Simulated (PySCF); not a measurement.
Caution: the restricted solution is unstable towards spin-unrestricted or complex orbitals, so a lower solution exists.

```xyz
3

C     -0.1057     0.4983     0.0000
F      0.9978    -0.1899     0.0000
H     -0.8921    -0.3084     0.0000
```

Charge 0, multiplicity 1.

Q: Give the Mulliken and meta-Löwdin atomic charges from PBE0-D3(BJ)/def2-TZVP (PySCF 2.14.0).

A: 
```csv
atom,Mulliken (e),meta-Löwdin (e)
C1,-0.04,0.05
F2,-0.07,-0.15
H3,0.11,0.10
```
